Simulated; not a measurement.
Gas-phase electronic energies from the program, PBE0-D4/def2-TZVP geometries. CBS: MP2 limit from def2 TZ/QZ plus the TZ coupled-cluster correction, frozen cores. Functionals use def2-TZVPP. B3LYP here is the variant with VWN-RPA as its local correlation; programs differ in this. One conformer a species, not always the lowest.

Consider the ligand exchange at the Si–S bond: `[SiH3]S[SiH2]S` + `CNC` → `CN(C)[SiH2]S` + `[SiH3]S`.

```csv
level,ΔE (eV)
B3LYP-D4,0.05
B2PLYP,0.03
PBE0,0.13
B3LYP,0.02
HF/def2-TZVPP,-0.01
SCS-MP2/def2-TZVPP,0.02
CCSD/def2-TZVPP,0.01
MP2/def2-QZVPP,0.07
```

(1) What does CCSD(T)/CBS give? (An estimate is asked.)

Largest T1 diagnostic among the species: 0.012.

## Answers

(1) Computed: +0.07 eV. The listed levels differ from it by -0.02, -0.04, 0.06, -0.05, -0.08, -0.05, -0.06, 0.00 eV.

In def2-TZVPP, CCSD(T) changes the Hartree–Fock value by +0.03 eV (the triples alone add +0.02 eV) and MP2 changes it by +0.06 eV.

CCSD(T)/CBS has its own doubt, a few kJ/mol and more with outer-core shells, so smaller differences from it don't rank the levels.

Wall-clock times of runs on species here (6 to 14 atoms): PBE0-D4/def2-TZVPP single point (4 runs), 1.8 to 4 s each on 2 to 4 threads; PBE0-D4/def2-TZVP vibrational analysis (2 runs), 28 to 67 s each on 2 threads. They ran on Arm Neoverse V2 or Intel Xeon Platinum 8559C (where recorded). Some hosts were shared, and the program was a development build.
